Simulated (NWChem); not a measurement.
```json
[
 {"": "A", "SMILES": "[Si]=S", "formula": "SiS, singlet", "geometry optimised at": "PBE0/def2-SVP"},
 {"": "B", "SMILES": "CC(C)Br", "formula": "C3H7Br", "geometry optimised at": "PBE0/def2-SVP"},
 {"": "C", "SMILES": "CC(C#C)=C", "formula": "C5H6", "geometry optimised at": "PBE0/def2-SVP"},
 {"": "D", "SMILES": "ClB(Cl)B(Cl)Cl", "formula": "B2Cl4", "geometry optimised at": "PBE0/def2-SVP"}
]
```

Problem. Rank by dipole moment, lowest first, as NWChem gives it at B3LYP/def2-TZVP. Flexible species stand in one conformer each, which need not be the lowest.

Solution. D (0.00 D), C (0.54 D), A (1.80 D), B (2.26 D)
